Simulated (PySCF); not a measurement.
# Finite-field polarisability of He (helium, neutral)

1s2, closed-shell 1S. Computed with PySCF 2.14 in aug-cc-pVQZ, with the non-relativistic Hamiltonian (point nucleus). Frozen: nothing. Energy changes in a uniform field (μhartree):

```
axis  F (au)        HF       MP2      CCSD   CCSD(T)
   x   0.012   -95.172   -97.967   -99.685   -99.685
   x   0.024  -380.935  -392.145  -399.039  -399.039
```

(1) Derive α along x at CCSD(T) from the two fields.

(2) And the mean polarisability at each level?

## Answers

(1) With ΔE = −αF²/2 − γF⁴/24, α = −(16 ΔE(F) − ΔE(2F))/(6F²) = 1.384 bohr³.

(2) HF 1.322, MP2 1.360, CCSD 1.384, CCSD(T) 1.384 bohr³. Reference: 1.384 bohr³ (recommended; Schwerdtfeger and Nagle, table of static dipole polarizabilities (2023 update)).
